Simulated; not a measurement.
Eight cases of atomisation energy of first-row species (electronic energies, kcal/mol), geometries: B3LYP-D3(BJ)/def2-TZVP. Functionals by the program in def2-TZVPD; columns hold the difference against the high level (AFQMC by cisd_afqmc): A = CCSD(T)/CBS(cc-pVTZ,cc-pVQZ) + [CCSDT(Q) - CCSD(T)]/cc-pVDZ + core + X2C; B = CCSD(T)/CBS(cc-pVTZ,cc-pVQZ) + [CCSDT(Q) - CCSD(T)]/cc-pVTZ + core + X2C. The cases were drawn at random from those of this class that have a high level and all functionals, leaving out states under which another spin lies or may lie. Left out are anions, K, Ca, elements past Kr, ionisation of Li, Na and Mg, pi-pi* triplets of linear molecules and other triplets made from a closed-shell parent. Runs that doubt their state, and full CI more than 15 mEh from coupled cluster, are set aside; a case stays where another high level and all functionals remain. AFQMC serves as high level only in triple zeta or larger, with a steady walk, a bar under 0.8 kcal/mol and agreement with other high levels or trials where they ran; where none ran, an unstable determinant or (outside 3d species) a high T1 diagnostic also bars it, so strongly correlated cases are thinned. No case was kept or dropped by the size of a functional's miss. Each difference is the functional minus the high level; affinities count positive where energy is released, gaps as the second state minus the first. Open shells are spin-unrestricted; no spin-orbit coupling. CBS(X,Y): correlation extrapolated as X^-3, Hartree-Fock from the larger set. A bracket is a step between two methods taken in the basis named. The functionals are non-relativistic, so their misses hold any scalar relativity. Double hybrids freeze cores in their MP2 part. 'core' is core correlation in cc-pwCVTZ, 'X2C' scalar relativity in cc-pVTZ-DK, both at CCSD(T). Where a partner has so few electrons that a lower coupled-cluster level is exact, that level stands in. The restricted determinant of C2H5B (BC=C, singlet) is unstable towards broken spin symmetry in at least one set run. The restricted determinant of C4H5N (C/C=C\C#N, singlet) is unstable towards broken spin symmetry in at least one set run. The UHF reference of C2H4B (BC=[CH], doublet) is spin-contaminated (<S^2> up to 0.20 over the pure value in the sets run).

| case | level | value | PBE | CAM-B3LYP | B2PLYP |
|---|---|---|---|---|---|
| BNH6 (SMILES B.N) | B | 611.7 | 2.0 | 4.4 | -7.2 |
| C2H7B (dimethylborane, SMILES CBC) | A | 896.6 | 6.4 | 3.2 | -9.7 |
| C2H4B (SMILES BC=[CH], doublet) | A | 623.4 | 14.8 | 4.1 | -3.7 |
| C2H5B (SMILES BC=C) | A | 739.2 | 10.0 | 2.5 | -6.0 |
| H6BNO (SMILES OB.N) | A | 746.8 | 5.5 | 1.9 | -10.8 |
| CH4BO (SMILES C[B]O, doublet) | A | 631.9 | 13.3 | 2.9 | -6.6 |
| C4H5N (SMILES C(/C=C\C)#N) | A | 1062.9 | 31.3 | -1.3 | -9.7 |
| BNH5F (SMILES BF.N) | A | 665.5 | 5.4 | 3.6 | -8.0 |

Over these rows, PBE: mean +11.1, mean absolute 11.1, median absolute 8.2, largest +31.3; CAM-B3LYP: mean +2.7, mean absolute 3.0, median absolute 3.0, largest +4.4; B2PLYP: mean -7.7, mean absolute 7.7, median absolute 7.6, largest -10.8 kcal/mol. PBE lies above in 8 and below in 0 of the eight.
